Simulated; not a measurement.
Reactions of C2H8AlB, SMILES `CC[BH][AlH2]`.

Program: an electronic-structure code. Geometries: PBE0-D4/def2-TZVP. ΔE: electronic, gas phase. CCSD(T)/CBS adds triple-zeta CCSD(T) − MP2 to the extrapolated MP2 energy (def2 sets, frozen cores). This one scheme is used for every species. Functionals use def2-TZVPP. For Se outer-core shells are correlated without core-valence functions, which leaves a few kJ/mol of doubt a bond. Scalar relativity is left out up to krypton. Each species was taken in one conformer, which may not be the lowest. Close contacts that the SMILES don't draw, and that count in the energies: Cl···B 2.18 Å in `[AlH2][BH]CCl`; Se···Al 2.75 Å in `[AlH2][BH]C[SeH]`.

```tsv
reaction	PBE-D4 (kJ/mol)
`CC[BH][AlH2]` + H₂S → `CCBS` + `[AlH3]`	-124
`CC[BH][AlH2]` + `CO[SiH2][SiH](O)F` → `CO[SiH2][BH][AlH2]` + `CC[SiH](O)F`	-7
`CC[BH][AlH2]` + `O[SiH](F)CCl` → `[AlH2][BH]CCl` + `CC[SiH](O)F`	-16
`CC[BH][AlH2]` + `C=CCN` → `CCBCN` + `C=[CH][AlH2]`	-68
`CC[BH][AlH2]` + H₂Se → `[AlH2][BH]C[SeH]` + CH₄	-39
`CC[BH][AlH2]` + H₂ → `C[BH][AlH2]` + CH₄	-72
```

Task: Give the CCSD(T)/CBS values in the same order. (An estimate is asked.)

Result: The calculation gave: -126, -13, -11, -74, -35, -73 kJ/mol.

Largest T1 diagnostic: 0.013, for `CO[SiH2][BH][AlH2]`.

Wall times of runs on species here (2 to 15 atoms): PBE-D4/def2-TZVPP single point (17 runs), 0.1 to 4.1 s each on 2 to 4 threads, plus one NVIDIA H100 GPU for one of the runs; PBE0-D4/def2-TZVP vibrational analysis (13 runs), 0.15 s to 4.3 min each on 2 to 4 threads. They ran on various AMD EPYC and Arm Neoverse processors (where recorded). Some hosts and some GPUs were shared, and the program was a development build.
